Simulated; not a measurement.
Species: H. Configuration: 2s1 (not the ground configuration). Method: non-relativistic Kohn-Sham, BLYP, spin-polarised, spherical densities, point nucleus; open shells are filled with parallel spins first; computed with a radial shooting solver on a logarithmic mesh with Libxc functionals.

Unscreened Slater integrals over Kohn-Sham orbitals (eV). They are taken over the spin-up orbitals. Empty in this configuration: 1s.

F0(2s,2s): 4.4069
F0(2s,1s): 6.0802
G0(2s,1s): 0.60043
F0(1s,1s): 19.677

Time and hardware: the run behind this took 0.05 s of wall time on one thread (processor not recorded).
